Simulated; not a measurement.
Species: Mg III. Configuration: [Ne]. Method: non-relativistic Kohn-Sham, exchange-only B88, spin-polarised, spherical densities, point nucleus; computed with a radial shooting solver on a logarithmic mesh with Libxc functionals.

X-ray form factor f0, the Fourier transform of the density (f0(0) = 10):

sin(theta)/lambda (1/angstrom),f0 (electrons)
0.05,9.912
0.1,9.655
0.15,9.250
0.2,8.729
0.25,8.127
0.3,7.481
0.4,6.179
0.5,5.004
0.6,4.037
0.8,2.731
1,2.033
1.25,1.607
1.5,1.388
2,1.114

The run behind this took 0.07 s (wall time) on one thread (processor not recorded).
